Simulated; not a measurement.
A geometry optimisation was started from the structure below. [C3H9O2Si]+ (intended: bonds 9 C–H, 2 C–O, 1 C–Si, 2 O–Si), torsions set: C1-O2-Si3-C4 = 90 deg, C4-Si3-O5-C6 = 60 deg.

```xyz
15

C     -2.3786    -1.5488     0.3012
O     -0.9991    -1.2266     0.2142
Si     0.0483    -0.0611     0.2819
C      0.9855     0.6252     1.7421
O      0.4049     0.6594    -1.0554
C      1.4432     0.9755    -1.9704
H     -2.9801    -0.8383    -0.2615
H     -2.5014    -2.5475    -0.1146
H     -2.6841    -1.5471     1.3461
H      0.8730     1.7072     1.8104
H      0.6508     0.1904     2.6833
H      2.0538     0.4294     1.6458
H      1.0091     1.6265    -2.7281
H      1.8191     0.0648    -2.4348
H      2.2556     1.4911    -1.4606
```
Charge +1, spin multiplicity 1.

Q: Describe the outcome of relaxing it with PBE0/def2-TZVP, restricted.

A: After 44 energy evaluations the energy has fallen by 40.90 kJ/mol and the intended bonds are there. The end point (Cs): minimum. The set torsions now read 180, 0°.

Final geometry:
```xyz
15

C     -2.2827    -1.4930     0.1736
O     -1.1909    -0.8554     0.8645
Si     0.0556    -0.0089     0.4518
C      1.1666     0.5811     1.7613
O      0.2572     0.2720    -1.0756
C      1.1965     0.9622    -1.9167
H     -2.2037    -1.3343    -0.9008
H     -2.2396    -2.5543     0.4089
H     -3.2049    -1.0630     0.5583
H      1.2155     1.6737     1.7441
H      0.8030     0.2468     2.7338
H      2.1766     0.1952     1.5950
H      0.6474     1.7253    -2.4642
H      1.6132     0.2342    -2.6094
H      1.9900     1.4186    -1.3249
```

Bonds are judged by distance (1.2 times the sum of covalent radii, 1.32 for bridging hydrogen, 1.5 where pieces are held stiffly; atoms across a flat four-ring of two O, N, S or halogen bridges, and doubly bridged s-block atoms, are not joined).
